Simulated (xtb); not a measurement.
xtb input:

```bash
xtb mol.xyz --gfn 2 --sp --chrg 1 --uhf 0
```
mol.xyz:
```
3

Si    -0.47559465    -0.23959751    -0.40653097
O      0.72703529     0.26806601     0.61322182
H      0.84204278     1.20983695     0.78565901
```

Task: Which total energy does the run end on?

Result: -5.85277 Eh (GFN2-xTB).

This state (charge 1, singlet) is run at the relaxed geometry of the species with charge 0 and multiplicity 2.
